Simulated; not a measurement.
The numbers below are computed, except where a source is named.
All-electron atom: Sg in [Rn] 5f14 6d4.75 7s1.25 (fractional occupations, a model configuration).

Code: a radial shooting solver on a logarithmic mesh with Libxc functionals. Model: Dirac Kohn-Sham, PBE, spin-unpolarised, spherical densities, point nucleus; open shells are shared between the two j in proportion to 2j + 1.

Energy parts (hartree):
part                        energy
total                  -40828.1360
kinetic                 55852.5116
electron-nucleus      -110867.8199
Hartree                 14817.5508
exchange-correlation     -630.3785

Orbitals (lengths in bohr, moments of r in powers of bohr; <r^-3> diverges for s and p1/2):
[
 {"orbital": "1s1/2", "occ.": "2", "eigenvalue (hartree)": "-6098.174", "<r^-3>": "-", "<r^2>": "0.0001687"},
 {"orbital": "2s1/2", "occ.": "2", "eigenvalue (hartree)": "-1206.655", "<r^-3>": "-", "<r^2>": "0.002426"},
 {"orbital": "2p1/2", "occ.": "2", "eigenvalue (hartree)": "-1167.173", "<r^-3>": "-", "<r^2>": "0.001610"},
 {"orbital": "2p3/2", "occ.": "4", "eigenvalue (hartree)": "-873.3077", "<r^-3>": "59880", "<r^2>": "0.002764"},
 {"orbital": "3s1/2", "occ.": "2", "eigenvalue (hartree)": "-317.7811", "<r^-3>": "-", "<r^2>": "0.01591"},
 {"orbital": "3p1/2", "occ.": "2", "eigenvalue (hartree)": "-300.1525", "<r^-3>": "-", "<r^2>": "0.01408"},
 {"orbital": "3p3/2", "occ.": "4", "eigenvalue (hartree)": "-229.9659", "<r^-3>": "15840", "<r^2>": "0.02008"},
 {"orbital": "3d3/2", "occ.": "4", "eigenvalue (hartree)": "-204.3090", "<r^-3>": "2858", "<r^2>": "0.01479"},
 {"orbital": "3d5/2", "occ.": "6", "eigenvalue (hartree)": "-191.5677", "<r^-3>": "1994", "<r^2>": "0.01634"},
 {"orbital": "4s1/2", "occ.": "2", "eigenvalue (hartree)": "-87.61555", "<r^-3>": "-", "<r^2>": "0.07199"},
 {"orbital": "4p1/2", "occ.": "2", "eigenvalue (hartree)": "-79.42146", "<r^-3>": "-", "<r^2>": "0.07066"},
 {"orbital": "4p3/2", "occ.": "4", "eigenvalue (hartree)": "-59.87656", "<r^-3>": "4516", "<r^2>": "0.09545"},
 {"orbital": "4d3/2", "occ.": "4", "eigenvalue (hartree)": "-47.61407", "<r^-3>": "788.1", "<r^2>": "0.09165"},
 {"orbital": "4d5/2", "occ.": "6", "eigenvalue (hartree)": "-44.29706", "<r^-3>": "531.7", "<r^2>": "0.09891"},
 {"orbital": "4f5/2", "occ.": "6", "eigenvalue (hartree)": "-28.15370", "<r^-3>": "141.6", "<r^2>": "0.08679"},
 {"orbital": "4f7/2", "occ.": "8", "eigenvalue (hartree)": "-27.20197", "<r^-3>": "129.7", "<r^2>": "0.09004"},
 {"orbital": "5s1/2", "occ.": "2", "eigenvalue (hartree)": "-21.21312", "<r^-3>": "-", "<r^2>": "0.2859"},
 {"orbital": "5p1/2", "occ.": "2", "eigenvalue (hartree)": "-17.73439", "<r^-3>": "-", "<r^2>": "0.3016"},
 {"orbital": "5p3/2", "occ.": "4", "eigenvalue (hartree)": "-12.40862", "<r^-3>": "1221", "<r^2>": "0.4068"},
 {"orbital": "5d3/2", "occ.": "4", "eigenvalue (hartree)": "-7.48516", "<r^-3>": "187.5", "<r^2>": "0.4752"},
 {"orbital": "5d5/2", "occ.": "6", "eigenvalue (hartree)": "-6.71466", "<r^-3>": "123.7", "<r^2>": "0.5157"},
 {"orbital": "5f5/2", "occ.": "6", "eigenvalue (hartree)": "-1.11713", "<r^-3>": "21.12", "<r^2>": "0.8658"},
 {"orbital": "5f7/2", "occ.": "8", "eigenvalue (hartree)": "-0.98142", "<r^-3>": "18.80", "<r^2>": "0.9186"},
 {"orbital": "6s1/2", "occ.": "2", "eigenvalue (hartree)": "-3.29520", "<r^-3>": "-", "<r^2>": "1.306"},
 {"orbital": "6p1/2", "occ.": "2", "eigenvalue (hartree)": "-2.18013", "<r^-3>": "-", "<r^2>": "1.574"},
 {"orbital": "6p3/2", "occ.": "4", "eigenvalue (hartree)": "-1.25994", "<r^-3>": "192.9", "<r^2>": "2.371"},
 {"orbital": "6d3/2", "occ.": "1.9", "eigenvalue (hartree)": "-0.15132", "<r^-3>": "12.76", "<r^2>": "6.281"},
 {"orbital": "6d5/2", "occ.": "2.85", "eigenvalue (hartree)": "-0.10304", "<r^-3>": "7.227", "<r^2>": "7.930"},
 {"orbital": "7s1/2", "occ.": "1.25", "eigenvalue (hartree)": "-0.24585", "<r^-3>": "-", "<r^2>": "10.40"}
]

The highest occupied level is 6d5/2 at -2.804 eV. Summed over all electrons, <r^2> = 86.31 bohr^2, which gives a Langevin (diamagnetic) susceptibility term of -68.4 x 10^-6 cm^3/mol.

Cost: the calculation behind this took 0.33 s on one thread (processor not recorded).
